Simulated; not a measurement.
Db4+, 101 electrons, occupied as [Rn] 5f14 6d1.

All-electron calculation, Dirac Kohn-Sham, PBE, spin-unpolarised, spherical densities, finite nucleus; open shells are shared between the two j in proportion to 2j + 1; Fermi nuclear charge, rms radius 5.96 fm (estimated from 0.836 A^(1/3) + 0.57 fm). Program: a radial shooting solver on a logarithmic mesh with Libxc functionals.

Energy parts (hartree):
| part | energy |
|---|---|
| total | -39716.2222 |
| kinetic | 53119.0520 |
| electron-nucleus | -106546.9500 |
| Hartree | 14327.7095 |
| exchange-correlation | -616.0338 |

Orbitals (lengths in bohr, moments of r in powers of bohr; <r^-3> diverges for s and p1/2):
| orbital | occ. | eigenvalue (hartree) | <r^-3> | <r^4> | <1/r> | small-component weight |
|---|---|---|---|---|---|---|
| 1s1/2 | 2 | -5920.870 | - | 9.346e-08 | 159.1 | 1.75e-01 |
| 2s1/2 | 2 | -1167.727 | - | 0.00001173 | 41.68 | 4.24e-02 |
| 2p1/2 | 2 | -1133.900 | - | 6.344e-06 | 41.91 | 4.28e-02 |
| 2p3/2 | 4 | -855.6530 | 57770 | 0.00001576 | 26.61 | 3.38e-02 |
| 3s1/2 | 2 | -307.8528 | - | 0.0004183 | 14.85 | 1.48e-02 |
| 3p1/2 | 2 | -291.7366 | - | 0.0003433 | 14.82 | 1.49e-02 |
| 3p3/2 | 4 | -225.4638 | 15220 | 0.0006625 | 10.75 | 1.22e-02 |
| 3d3/2 | 4 | -200.1963 | 2743 | 0.0004048 | 10.65 | 1.21e-02 |
| 3d5/2 | 6 | -187.9984 | 1929 | 0.0004822 | 9.961 | 1.15e-02 |
| 4s1/2 | 2 | -85.43972 | - | 0.007998 | 6.357 | 5.65e-03 |
| 4p1/2 | 2 | -77.75909 | - | 0.007837 | 6.262 | 5.57e-03 |
| 4p3/2 | 4 | -59.38011 | 4316 | 0.01391 | 4.873 | 4.54e-03 |
| 4d3/2 | 4 | -47.33994 | 751.3 | 0.01356 | 4.703 | 4.32e-03 |
| 4d5/2 | 6 | -44.18286 | 511.0 | 0.01568 | 4.459 | 4.09e-03 |
| 4f5/2 | 6 | -28.32630 | 135.6 | 0.01373 | 4.233 | 3.74e-03 |
| 4f7/2 | 8 | -27.42475 | 124.3 | 0.01470 | 4.142 | 3.65e-03 |
| 5s1/2 | 2 | -21.56287 | - | 0.1240 | 2.910 | 2.04e-03 |
| 5p1/2 | 2 | -18.27603 | - | 0.1396 | 2.802 | 1.93e-03 |
| 5p3/2 | 4 | -13.31071 | 1157 | 0.2509 | 2.263 | 1.53e-03 |
| 5d3/2 | 4 | -8.51273 | 176.3 | 0.3635 | 2.048 | 1.29e-03 |
| 5d5/2 | 6 | -7.78927 | 117.2 | 0.4286 | 1.947 | 1.21e-03 |
| 5f5/2 | 6 | -2.37173 | 19.43 | 1.572 | 1.491 | 7.51e-04 |
| 5f7/2 | 8 | -2.24831 | 17.32 | 1.776 | 1.449 | 7.16e-04 |
| 6s1/2 | 2 | -4.50862 | - | 2.679 | 1.233 | 5.25e-04 |
| 6p1/2 | 2 | -3.45700 | - | 3.912 | 1.115 | 4.39e-04 |
| 6p3/2 | 4 | -2.59807 | 187.6 | 8.067 | 0.8926 | 3.04e-04 |
| 6d3/2 | 0.4 | -1.43838 | 17.25 | 26.29 | 0.6623 | 1.68e-04 |
| 6d5/2 | 0.6 | -1.36912 | 11.18 | 31.34 | 0.6290 | 1.52e-04 |
| 7s1/2 | 0 | -1.38557 | - | 68.80 | 0.5086 | 1.10e-04 |
| 7p1/2 | 0 | -1.12289 | - | 112.4 | 0.4483 | 8.79e-05 |
| 7p3/2 | 0 | -0.96678 | 37.49 | 189.2 | 0.3896 | 7.17e-05 |

The highest occupied level is 6d5/2 at -37.256 eV. The configuration is held as typed, so some empty levels lie below it. For comparison, the ionisation energy in NIST's Atomic Spectra Database is 43 eV (theoretical). In exact Kohn-Sham theory the highest level is minus the ionisation energy, but local and semilocal functionals leave it too shallow, through self-interaction and a potential that decays too fast; potentials with the right tail come closer.

Beside tabulated values, note that spin-unpolarised runs miss the spin-polarisation part of the exchange energy of open shells.

Timing: the calculation behind this took 0.29 s (wall time) on one thread (processor not recorded).
